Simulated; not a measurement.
Saddle point of CH$_{7}$FOSi, singlet (CH₆OSi ([CH3][SiH2][OH]) + HF → SiH₃OF ([OH][SiH2][F]) + CH₄; bonds formed: Si1–F7, C2–H6; bonds broken: Si1–C2, H6–F7), PBE0-D4/def2-TZVP structure:

Si1  (-0.479, 0.685, -0.287)
C2  (0.285, -1.271, -0.148)
H3  (-0.587, 0.465, -1.756)
H4  (-1.868, 0.746, 0.211)
O5  (0.509, 1.989, -0.304)
H6  (0.219, -0.484, 0.900)
F7  (0.026, 0.464, 1.647)
H8  (0.614, -1.967, 0.638)
H9  (1.100, -1.183, -0.863)
H10  (-0.592, -1.728, -0.608)
H11  (0.775, 2.284, 0.570)
(Å)

Energies are electronic, without zero-point energy. Barriers and step energies count from the start structure reached by relaxing down the imaginary mode; all methods use the PBE0-D4 structures, on which another method's saddle can fall below an end. Program: an electronic-structure code. Basis: def2-TZVPP, with def2-QZVPP for the basis limit. Cores are frozen in the correlated methods. B3LYP uses VWN-RPA correlation. Extrapolation: Hartree–Fock as exp(−7.88 √X), correlation as X^−2.97.

```tsv
method	barrier (kJ/mol)	step energy (kJ/mol)
SPW92	?	-93.4
PBE-D4	140.7	-108.2
BLYP-D4	157.9	-121.5
r2SCAN-D4	148.3	-122.2
B97M-V	?	-129.2
PBE0-D4	159.6	-111.0
B3LYP-D4	170.8	-123.1
r2SCAN0-D4	?	-121.2
BHLYP-D4	190.5	-128.9
CAM-B3LYP-D4	171.0	-124.6
wB97X-V	167.4	-121.8
wB97M-V	162.6	-121.2
B2PLYP	173.2	-126.8
PBE-QIDH	170.2	-117.2
RPA on PBE	172.7	-125.4
HF	237.2	-148.8
MP2	170.0	-122.0
CCSD	186.9	-125.7
CCSD(T)	176.1	-122.4
```

(1) Fill in the withheld barriers. (To be estimated.)

No T1 diagnostic of these runs exceeds 0.012.

Answers

(1) Computed: B97M-V 164.0; SPW92 114.9; r2SCAN0-D4 163.0 kJ/mol. Each is the energy of the saddle less that of the start structure, by the same method.

For comparison, the barrier by CCSD(T) at an estimated basis limit (MP2 extrapolated from triple and quadruple zeta, plus CCSD(T) − MP2 in triple zeta) is 175.6 kJ/mol.

Labels in which every atom is bracketed show which atoms are joined, not bond orders.

For scale, one of the runs: CCSD(T)/def2-TZVPP, 233 basis functions, launched by `dft run in.yaml --threads 4 --pin off --events-out ev --progress --plain --max-ram 9574MiB`. Hardware: 4 CPU threads of an Arm Neoverse V2, shared host. Wall time 70 s; peak host memory 4.2 GiB.
